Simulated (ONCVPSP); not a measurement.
# PBE ONCV dataset for Au (Z = 79), scalar-relativistic all-electron reference.

The input file (ONCVPSP 4.0.1):

```
# ATOM AND REFERENCE CONFIGURATION
# atsym  z   nc   nv     iexc    psfile
  Au 79.00   12    1        4      upf
#
#   n    l    f
    1    0    2.00
    2    0    2.00
    2    1    6.00
    3    0    2.00
    3    1    6.00
    3    2   10.00
    4    0    2.00
    4    1    6.00
    4    2   10.00
    4    3   14.00
    5    0    2.00
    5    1    6.00
    5    2    8.00
#
# PSEUDOPOTENTIAL AND OPTIMIZATION
# lmax
    2
#
#   l,   rc,      ep,       ncon, nbas, qcut
    0    1.45    0.36    3    6    4.50
    1    1.80    0.16    4    7    4.40
    2    1.80    0.00    5    9    8.80
#
# LOCAL POTENTIAL
# lloc, lpopt,  rc(5),   dvloc0
    0    5    1.45    0.00
#
# VANDERBILT-KLEINMAN-BYLANDER PROJECTORs
# l, nproj, debl
    0    0    1.70
    1    2    3.70
    2    2    2.90
#
# MODEL CORE CHARGE
# icmod, fcfact, rcfact
    3    3.00    1.60
#
# LOG DERIVATIVE ANALYSIS
# epsh1, epsh2, depsh
   -3.00    5.00    0.02
#
# OUTPUT GRID
# rlmax, drl
    6.00    0.01
#
# TEST CONFIGURATIONS
# ncnf
    4
# nvcnf
#   n    l    f
    2
    5    2   10.00
    6    0    1.00
#
    1
    5    2   10.00
#
    1
    5    2    9.00
#
    1
    5    2    7.00
#
```

Command:

```bash
oncvpsp.x < Au.dat > Au.out
```

The program printed (shortened: citation, most of the input echo, consistency checks and plot data are left out):

```
ONCVPSP  (Optimized Norm-Conservinng Vanderbilt PSeudopotential)
scalar-relativistic version 4.0.1

#   n    l    f        energy (Ha)
    1    0    2.00    -2.9702770E+03
    2    0    2.00    -5.2517380E+02
    2    1    6.00    -4.5411922E+02
    3    0    2.00    -1.2498366E+02
    3    1    6.00    -1.0437852E+02
    3    2   10.00    -8.2392472E+01
    4    0    2.00    -2.8181947E+01
    4    1    6.00    -2.1426871E+01
    4    2   10.00    -1.3323102E+01
    4    3   14.00    -4.3267358E+00
    5    0    2.00    -5.3159918E+00
    5    1    6.00    -3.5161866E+00
    5    2    8.00    -1.4930647E+00

Reference configufation results
  iterations    21
  all-electron total energy (Ha)   -1.90095003D+04

Begin loop to  construct optimized pseudo wave functions
and semi-local pseudopoentials for all angular momenta

WARNING wellstate: moderately localized bound state found for n= 6 l=  0
WARNING scattering state with energy  0.05000000
WARNING will be used for the first projector

   Wellstate for l =  0  n =  8
     eigenvalue =   0.0500
     asymptotic potential =   0.5500
     half-point radius =  5.9834

Calculating optimized projector #   1

 for l=   0

    Fraction of norm inside rc  0.024702
    Optimizing pswf for qcut=   4.51 a_B^-1,  ecut=  10.18 Ha
    Residual kinetic energy error=  5.08D-04 Ha
 ERROR pspot:  first pseudo wave function has node,          program will stop
 ERROR pspot: try changing psp parameters for this l
```

The run stopped because the optimised pseudo-wave of the first projector has a node, so the radial equation cannot be inverted for a potential.

The run took about 0.37 s on one core of a shared server CPU.
